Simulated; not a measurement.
Lu, configuration [Xe] 4f14 5d1 6s1 6d1 (not the ground configuration). Method: Dirac Kohn-Sham, LDA (Slater exchange, Perdew-Zunger correlation), spin-unpolarised, spherical densities, point nucleus; open shells fill j = l - 1/2 first; computed with a radial shooting solver on a logarithmic mesh with Libxc functionals.

Radial electron density D(r) = 4 pi r^2 rho(r):

| r (bohr) | D(r) (e/bohr) |
|---|---|
| 0.0009955 | 6.490 |
| 0.001404 | 11.03 |
| 0.001981 | 18.29 |
| 0.002794 | 29.34 |
| 0.003941 | 44.90 |
| 0.00556 | 64.30 |
| 0.007842 | 84.09 |
| 0.01106 | 97.48 |
| 0.0156 | 98.12 |
| 0.02201 | 89.82 |
| 0.0308 | 91.09 |
| 0.04345 | 113.4 |
| 0.06129 | 128.3 |
| 0.08645 | 108.1 |
| 0.1219 | 101.8 |
| 0.172 | 116.0 |
| 0.2426 | 77.58 |
| 0.3422 | 58.42 |
| 0.4828 | 66.42 |
| 0.681 | 38.05 |
| 0.9606 | 18.33 |
| 1.355 | 10.15 |
| 1.911 | 3.667 |
| 2.696 | 1.112 |
| 3.803 | 0.4306 |
| 5.364 | 0.1314 |
| 7.567 | 0.09574 |
| 10.67 | 0.1066 |
| 15.06 | 0.04845 |
| 21.24 | 0.005561 |
| 29.96 | 0.0001169 |

D(r) has 5 maxima, at r = 0.0133, 0.0594, 0.165, 0.446, 9.70 bohr, and minima at 0.0258, 0.108, 0.316, 6.77 bohr, inside which lie 2.02, 11.18, 29.80, 70.10 electrons.

Time and hardware: the calculation behind this took 0.34 s of wall time on one thread (processor not recorded).
